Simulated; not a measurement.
The numbers below are computed, except where a source is named.
The nuclear charge of the hassium ion Hs+ is varied continuously with 107 electrons held in [Rn] 5f14 6d5 7s2. Level of theory: scalar-relativistic Kohn-Sham, LDA (Slater exchange, Perdew-Wang correlation), spin-unpolarised, spherical densities, finite nucleus; Fermi nuclear charge, rms radius 5.97 fm (estimated from 0.836 A^(1/3) + 0.57 fm) (a radial shooting solver on a logarithmic mesh with Libxc functionals). By the Hellmann-Feynman theorem dE/dZ = E(electron-nucleus)/Z, the electronic potential at the nucleus (averaged over a nucleus of fixed radius). The scalar-relativistic energy here is not variational (the density holds large components alone), so the two differ by a part that grows with Z.

[
 {"Z": "107.6", "E (hartree)": "-42084.6455", "E(electron-nucleus)/Z (hartree)": "-1027.19", "HOMO": "6d", "e(HOMO) (eV)": "-10.234", "<r> HOMO (bohr)": "2.039"},
 {"Z": "107.8", "E (hartree)": "-42294.2994", "E(electron-nucleus)/Z (hartree)": "-1030.94", "HOMO": "6d", "e(HOMO) (eV)": "-12.278", "<r> HOMO (bohr)": "1.994"},
 {"Z": "108", "E (hartree)": "-42504.7374", "E(electron-nucleus)/Z (hartree)": "-1034.71", "HOMO": "6d", "e(HOMO) (eV)": "-14.402", "<r> HOMO (bohr)": "1.953"},
 {"Z": "108.2", "E (hartree)": "-42715.9625", "E(electron-nucleus)/Z (hartree)": "-1038.50", "HOMO": "6d", "e(HOMO) (eV)": "-16.602", "<r> HOMO (bohr)": "1.915"},
 {"Z": "108.4", "E (hartree)": "-42927.9777", "E(electron-nucleus)/Z (hartree)": "-1042.29", "HOMO": "6d", "e(HOMO) (eV)": "-18.875", "<r> HOMO (bohr)": "1.880"},
 {"Z": "108.6", "E (hartree)": "-43140.7862", "E(electron-nucleus)/Z (hartree)": "-1046.10", "HOMO": "6d", "e(HOMO) (eV)": "-21.218", "<r> HOMO (bohr)": "1.847"},
 {"Z": "108.8", "E (hartree)": "-43354.3910", "E(electron-nucleus)/Z (hartree)": "-1049.93", "HOMO": "6d", "e(HOMO) (eV)": "-23.626", "<r> HOMO (bohr)": "1.817"},
 {"Z": "109", "E (hartree)": "-43568.7955", "E(electron-nucleus)/Z (hartree)": "-1053.77", "HOMO": "7s", "e(HOMO) (eV)": "-25.981", "<r> HOMO (bohr)": "2.386"}
]

The central difference of E at Z = 108 is -1054.158 hartree, to compare with the third column; the second derivative is -19.7 hartree.

Run times: 8 timed runs behind this took 0.17 to 0.18 s of wall time each (median 0.18 s), on one thread (processor not recorded).
